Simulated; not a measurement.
Species: Th IV. Configuration: [Xe] 4f14 5d10 5f1 6p6 7s2 (not the ground configuration).

Calculated with a radial shooting solver on a logarithmic mesh with Libxc functionals: scalar-relativistic Kohn-Sham, PBE, spin-unpolarised, spherical densities, point nucleus.

Energy parts (eV):
total: -719546.46
kinetic: 839749.52
electron-nucleus: -1813023.60
Hartree: 266037.94
exchange-correlation: -12310.31

Orbitals (lengths in bohr, moments of r in powers of bohr; r(max) is where P^2 peaks; r(90%) holds 90 % of the orbital's charge):
orbital  occ.  eigenvalue (eV)  r(90%)   <1/r>    r(max)      <r^2>
1s          2        -110095.4  0.0260   118.3  0.008437  0.0002779
2s          2        -20440.30  0.0924   27.85   0.04991   0.004166
2p          6        -17101.05  0.0897   23.49   0.04243   0.003689
3s          2        -5145.714   0.224   10.28    0.1411    0.02669
3p          6        -4213.869   0.234   9.045    0.1434    0.02843
3d         10        -3380.597   0.220   8.413    0.1171    0.02364
4s          2        -1316.595   0.474   4.474    0.3148     0.1240
4p          6        -1012.078   0.515   3.953    0.3356     0.1442
4d         10        -697.0592   0.549   3.570    0.3390     0.1581
4f         14        -359.7669   0.576   3.221    0.2963     0.1609
5s          2        -313.3400   0.984   1.996    0.6595     0.5428
5p          6        -220.6025    1.12   1.725    0.7326     0.6901
5d         10        -120.8129    1.35   1.423    0.8337     0.9731
6s          0         -74.4347    2.12  0.8743     1.401      2.521
6p          6         -50.6211    2.55  0.7206     1.645      3.591
5f          1         -32.2122    2.23  0.9108     1.124      2.418
6d          0         -26.7141    3.53  0.5223     2.163      6.686
7s          2         -24.5658    4.46  0.4016     3.017      11.27
7p          0         -18.2141    5.38  0.3318     3.637      16.37
6f          0         -10.8544    6.48  0.2872     4.043      22.53

The highest occupied level is 7s at -24.566 eV. The configuration is held as typed, so some empty levels lie below it. The density falls to 0.001 e/bohr^3 at r = 4.58 bohr. Summed over all electrons, <r^2> = 66.90 bohr^2, which gives a Langevin (diamagnetic) susceptibility term of -53 x 10^-6 cm^3/mol.

Run time: the run behind this needed 0.26 s of wall time on one thread of Arm Neoverse N1. The host was shared, so the time is rough.
